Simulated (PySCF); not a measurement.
Someone meant to run M06/def2-SVP (PySCF) on C4H5, doublet, geometry from GFN2-xTB.

Here is a job for PySCF.
```python
from pyscf import gto, scf, dft

mol = gto.Mole()
mol.atom = '''
    C    -0.011048    1.152992    0.292681
    C     0.006069   -1.071617    0.362843
    C     0.777923    0.051757   -0.247030
    C    -0.775309    0.039481   -0.257303
    H    -0.016569    2.162854   -0.079261
    H    -0.000459   -1.149501    1.442906
    H     0.016990   -2.032726   -0.139902
    H     1.484404    0.003521   -1.055676
    H    -1.470182   -0.019829   -1.075216
'''
mol.basis = 'def2-svp'
mol.charge = 0
mol.spin = 1
mol.verbose = 4
mol.build()

mf = dft.RKS(mol)
mf.xc = 'm06'
mf.kernel()
mf.analyze()
```

The log (banner, timings and long lists left out):

```
PySCF version 2.14.0

[INPUT] verbose = 4
[INPUT] num. atoms = 9
[INPUT] num. electrons = 29
[INPUT] charge = 0
[INPUT] spin (= nelec alpha-beta = 2S) = 1
[INPUT] symmetry False subgroup None
[INPUT] Mole.unit = angstrom
[INPUT] Symbol           X                Y                Z      unit          X                Y                Z       unit  Magmom
[...]
nuclear repulsion = 108.897973485052
number of shells = 39
number of NR pGTOs = 131
number of NR cGTOs = 81
basis = def2-svp
ecp = {}

******** <class 'pyscf.dft.roks.ROKS'> ********
method = ROKS
initial guess = minao
damping factor = 0
level_shift factor = 0
DIIS = <class 'pyscf.scf.diis.CDIIS'>
diis_start_cycle = 1
diis_space = 8
diis_damp = 0
SCF conv_tol = 1e-09
SCF conv_tol_grad = None
SCF max_cycles = 50
direct_scf = True
direct_scf_tol = 1e-13
num. doubly occ = 14  num. singly occ = 1
XC library pyscf.dft.libxc version 7.1.2
    S. Lehtola, C. Steigemann, M. J. T. Oliveira, and M. A. L. Marques,  SoftwareX 7, 1–5 (2018)
XC functionals = m06
    Y. Zhao and D. G. Truhlar,  Theor. Chem. Acc. 120, 215 (2008)
    Y. Zhao and D. G. Truhlar,  Theor. Chem. Acc. 120, 215 (2008)
radial grids:
    Treutler-Ahlrichs [JCP 102, 346 (1995); DOI:10.1063/1.469408] (M4) radial grids

becke partition: Becke, JCP 88, 2547 (1988); DOI:10.1063/1.454033
pruning grids: <function nwchem_prune>
grids dens level: 3
symmetrized grids: False
atomic radii adjust function: <function treutler_atomic_radii_adjust>
small_rho_cutoff = 0
Set gradient conv threshold to 3.16228e-05
tot grids = 105512
init E= -155.760656872927
[...]
cycle= 1 E= -155.018467691968  delta_E= 0.742  |g|= 0.261  |ddm|=  2.3
[...]
cycle= 2 E= -155.015862844729  delta_E= 0.0026  |g|= 0.31  |ddm|= 0.747
[...]
cycle= 3 E= -155.044469481725  delta_E= -0.0286  |g|= 0.0309  |ddm|= 0.51
[...]
cycle= 4 E= -155.044701592913  delta_E= -0.000232  |g|= 0.0301  |ddm|= 0.0561
[...]
cycle= 5 E= -155.044954986708  delta_E= -0.000253  |g|= 0.004  |ddm|= 0.0272
[...]
cycle= 6 E= -155.044966616295  delta_E= -1.16e-05  |g|= 0.00216  |ddm|= 0.00986
[...]
cycle= 7 E= -155.044968778163  delta_E= -2.16e-06  |g|= 0.000377  |ddm|= 0.00637
[...]
cycle= 8 E= -155.044968830169  delta_E= -5.2e-08  |g|= 9.18e-05  |ddm|= 0.000773
[...]
cycle= 9 E= -155.044968832293  delta_E= -2.12e-09  |g|= 4.35e-05  |ddm|= 0.000151
[...]
cycle= 10 E= -155.044968832797  delta_E= -5.04e-10  |g|= 4.64e-06  |ddm|= 6.24e-05
[...]
Extra cycle  E= -155.0449688328  delta_E= -2.79e-12  |g|= 4.57e-06  |ddm|= 1.59e-05
converged SCF energy = -155.0449688328
**** SCF Summaries ****
Total Energy =                        -155.044968832800180
Nuclear Repulsion Energy =             108.897973485052219
One-electron Energy =                 -422.472914174748439
Two-electron Energy =                  158.529971856896054
Two-electron Coulomb Energy =          181.913311037555644
DFT Exchange-Correlation Energy =      -23.383339180659579
HOMO-LUMO gap [eV] =                     4.824738159819540
**** MO energy ****
                Roothaan           | alpha              | beta
[...]
 ** Mulliken pop on meta-lowdin orthogonal AOs  **
 ** Mulliken pop  **
 ** Mulliken atomic charges  **
charge of    0C =     -0.19795
charge of    1C =     -0.16939
charge of    2C =     -0.08186
charge of    3C =     -0.08185
charge of    4H =      0.10784
charge of    5H =      0.09892
charge of    6H =      0.09657
charge of    7H =      0.11385
charge of    8H =      0.11386
Dipole moment(X, Y, Z, Debye):  0.01424, -0.57162, -1.47807
```

Task: What went wrong, and how is it mended?

Result: A restricted method was typed for an open shell. The run ends without an error, but with the result of another method (restricted open-shell): -155.04497 Eh against -155.04627 Eh for the correct input (0.82 kcal/mol). Mend: use the unrestricted one.
```diff
-mf = dft.RKS(mol)
+mf = dft.UKS(mol)
 mf.xc = 'm06'
```
